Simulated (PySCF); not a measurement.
C6H7NOS.
Numbering: `[H]/[N:1]=[CH:2]/[c:3]1[cH:4][cH:5][c:6]([CH2:7][OH:8])[s:9]1`

Definitions: NICS(0) = −σiso at the ring centroid; NICS(1) = −σiso and NICS(1)zz = −σzz at ±1 Å along the ring normal z. Level: GIAO PBE0/pcSseg-1 (PySCF, non-relativistic, gas phase) on the GFN2-xTB geometry, one conformer.

Ring bond lengths (Å), with Mayer bond orders in brackets: C3–C4 1.373 (1.48), C4–C5 1.403 (1.31), C5–C6 1.367 (1.51), C6–S9 1.729 (1.15), S9–C3 1.734 (1.13).

Question: What do the NICS probes read (ppm)?

Answer: 
```json
{"ring": "C3–C4–C5–C6–S9", "type": "5-membered ring with S; formal bonds all aromatic", "NICS(0)": "-10.5", "NICS(1), two faces": "-10.3 / -10.0", "NICS(1)zz, two faces": "-23.0 / -22.0", "rms pucker (Å)": "0.00", "centre to ring atoms, mean (Å)": "1.29"}
```

Question: What do they say, and how far can they be read as aromaticity?

Answer: 
- C3–C4–C5–C6–S9: mean NICS(1)zz -22.5 ppm, shielded. The ring is flat and has no four-coordinate atom; by the NICS criterion it is aromatic.

Question: How equal are the bonds by HOMA? Use HOMA with the parameters of Krygowski (1993).

Answer: 
- C3–C4–C5–C6–S9: HOMA 0.84; the largest term is that of S9–C3, α(R − Ropt)² = 0.30. The geometric and the magnetic index point the same way.

Question: What is the mean of the two in-plane components of NICS at the second NICS(1) probe listed for ring C3–C4–C5–C6–S9, 1 Å off the ring?

Answer: The isotropic value is a third of the trace: (3 × -10.0 − (-22.0))/2 = -4.0 ppm.

Question: How shielded are the nuclei of the rings and their hydrogens (means over atoms taken as equivalent)?

Answer: 
```
  atoms                  environment  σ isotropic (ppm)  principal values of the symmetric part, first atom (ppm)
     C3  substituted aromatic carbon               31.0                                        -26.7, 16.1, 103.7
     C4           aromatic CH carbon               48.8                                        -29.3, 27.1, 148.8
     C5           aromatic CH carbon               53.7                                        -23.7, 42.0, 142.8
     C6  substituted aromatic carbon               26.6                                         -50.9, 1.6, 129.0
     S9        thiophene-type sulfur              276.0                                       138.7, 290.4, 398.8
H on C4            aromatic hydrogen              24.41                                          22.1, 24.3, 26.8
H on C5            aromatic hydrogen              24.41                                          21.5, 24.0, 27.7
```

Conformer computed: `[H]/[N:1]=[CH:2]/[c:3]1[cH:4][cH:5][c:6]([CH2:7][OH:8])[s:9]1`: N1–C2–C3–C4 180°, C5–C6–C7–O8 82°, H–O8–C7–C6 59°.

Cost: the PBE0/pcSseg-1 NMR shielding run behind this (16 atoms in its input) took 37 s of wall time on one thread (processor not recorded).
